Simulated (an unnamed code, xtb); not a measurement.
Species: SrF, charge 0, multiplicity 2. SMILES: [Sr][F]

Atoms: Sr1, F2. Bonds: Sr1-F2.

Optimised bond lengths (Å) and angles (degrees) at several levels: GFN2-xTB with xtb; HF/def2-TZVP with the unnamed code; r2SCAN/def2-TZVP with the unnamed code; PBE0/def2-TZVP with the unnamed code; wB97X-V/def2-TZVP with the unnamed code.

```tsv
coordinate	GFN2-xTB	HF/def2-TZVP	r2SCAN/def2-TZVP	PBE0/def2-TZVP	wB97X-V/def2-TZVP
Sr1-F2	1.940	2.121	(withheld)	2.082	2.099
```

Question: Complete the blanks.

Answer: 
- Sr1-F2, r2SCAN/def2-TZVP: 2.085
